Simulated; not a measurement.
A set of 12 reactions (ligand exchange), with CCSD(T)/CBS values in kJ/mol:

```json
{"reaction": "`[OH][W]([OH])([OH])([Cl])([Cl])[Cl]` + H–F → `[OH][W]([OH])([OH])([F])([Cl])[Cl]` + HCl", "ΔE": "-12.4"}
{"reaction": "`C[SiH2][GaH][Cl]` + HBr → `[Cl][GaH][Br]` + `C[SiH3]`", "ΔE": "-112.0"}
{"reaction": "`[CH3][GeH]([F])[F]` + `O[SiH3]` → `[F][GeH]([F])[O][SiH3]` + CH₄", "ΔE": "-60.4"}
{"reaction": "`CC[Si]CC` + CH₃OH → `CC[Si]OC` + `CC`", "ΔE": "-152.6"}
{"reaction": "`C[C](=N)[GeH3]` + `NB(O)Cl` → `NB(Cl)[O][GeH3]` + `CC=N`", "ΔE": "-33.9"}
{"reaction": "`NB(O)CO` + H₂Te → `NB(O)[TeH]` + CH₃OH", "ΔE": "-41.3"}
{"reaction": "`[SiH3][CH2][AlH][CH2]Cl` + H₂Se → `Cl[CH2][AlH][SeH]` + `C[SiH3]`", "ΔE": "-104.5"}
{"reaction": "`NC[SiH]([SiH3])S` + `BN` → `BN[SiH]([SiH3])S` + CH₃NH₂", "ΔE": "-54.6"}
{"reaction": "`C[SiH2]CB(F)F` + `[SH][GaH2]` → `C[SiH2][S][GaH2]` + `CB(F)F`", "ΔE": "-59.6"}
{"reaction": "`C[SiH2][SiH](N)O` + `N[SiH](F)S` → `N[Si@H](F)S[Si@@H](N)O` + `C[SiH3]`", "ΔE": "-94.4"}
{"reaction": "`O[SiH2][GeH2][OH]` + H₂S → `[OH][GeH2][SiH2]S` + H₂O", "ΔE": "14.0"}
{"reaction": "`C=C[SiH](O)[SiH](O)O` + HCl → `C=C[SiH](O)Cl` + `O[SiH2]O`", "ΔE": "-130.7"}
```

Computed with an electronic-structure code on PBE0-D4/def2-TZVP structures; ΔE is electronic, products minus reactants. CCSD(T)/CBS adds triple-zeta CCSD(T) − MP2 to the extrapolated MP2 energy (def2 sets, frozen cores). This one scheme is used for every species. DFT in def2-TZVPP. B3LYP here is the variant with VWN-RPA as its local correlation; programs differ in this. Elements past krypton have def2 core potentials. For Br, Ga, Ge, Se, Te, W outer-core shells are correlated without core-valence functions, which leaves a few kJ/mol of doubt a bond. Scalar relativity is left out up to krypton. Each species was taken in one conformer, which may not be the lowest. Close contacts that the SMILES don't draw, and that count in the energies: Cl···Al 2.48 Å in `[SiH3][CH2][AlH][CH2]Cl`.

Problem. Give the mean, mean absolute and largest difference (level minus CCSD(T)/CBS, kJ/mol) for: PBE-D4, r2SCAN-D4, ωB97X-V, ωB97M-V, PBE, r2SCAN, B3LYP, HF/def2-TZVPP, SCS-MP2/def2-TZVPP, CCSD(T)/def2-TZVPP, HF/def2-QZVPP, MP2/def2-QZVPP, SCS-MP2/def2-QZVPP, HF/CBS(def2). (An estimate is asked.)

Solution. Computed: 
```csv
level,mean,mean absolute,largest
PBE-D4,5.1,7.7,18.4
r2SCAN-D4,-0.9,3.8,-16.9
ωB97X-V,-0.5,5.4,-22.4
ωB97M-V,-0.5,4.9,-16.9
PBE,4.8,7.6,-13.7
r2SCAN,-1.1,4.1,-18.3
B3LYP,-0.8,7.2,-23.7
HF/def2-TZVPP,-10.4,16.8,-33.3
SCS-MP2/def2-TZVPP,-3.5,5.2,-9.9
CCSD(T)/def2-TZVPP,0.1,3.3,-8.2
HF/def2-QZVPP,-10.7,17.5,-33.4
MP2/def2-QZVPP,-2.9,5.4,14.6
SCS-MP2/def2-QZVPP,-3.7,5.1,-10.6
HF/CBS(def2),-10.7,17.6,-33.4
```

The largest T1 diagnostic in the set is 0.022, for `[OH][W]([OH])([OH])([Cl])([Cl])[Cl]` (customary mark 0.02).

CCSD(T)/CBS is a level of theory with its own doubt, and the functionals carry their triple-zeta basis error, so these figures describe this set and don't rank the functionals.

Wall-clock times of runs on species here (2 to 15 atoms): PBE-D4/def2-TZVPP single point (44 runs), 0.2 to 8 s each on 2 to 4 threads, plus one NVIDIA H100 GPU for 6 of the runs; r2SCAN-D4/def2-TZVPP single point (44 runs), 0.45 to 8.5 s each on 2 to 4 threads, plus one NVIDIA H100 GPU for 6 of the runs; wB97X-V/def2-TZVPP single point (44 runs), 0.4 to 16 s each on 2 to 4 threads, plus one NVIDIA H100 GPU for 6 of the runs; wB97M-V/def2-TZVPP single point (44 runs), 0.55 to 66 s each on 2 to 4 threads, plus one NVIDIA H100 GPU for 6 of the runs; MP2/def2-QZVPP single point (32 runs), 3.2 to 86 s each on 2 to 4 threads, plus one NVIDIA H100 GPU for 7 of the runs; PBE0-D4/def2-TZVP vibrational analysis (33 runs), 0.8 s to 4.3 min each on 2 to 4 threads, plus one NVIDIA H100 GPU for 3 of the runs. They ran on various AMD EPYC, Arm Neoverse and Intel Xeon processors (where recorded). Some hosts and some GPUs were shared, and the program was a development build.
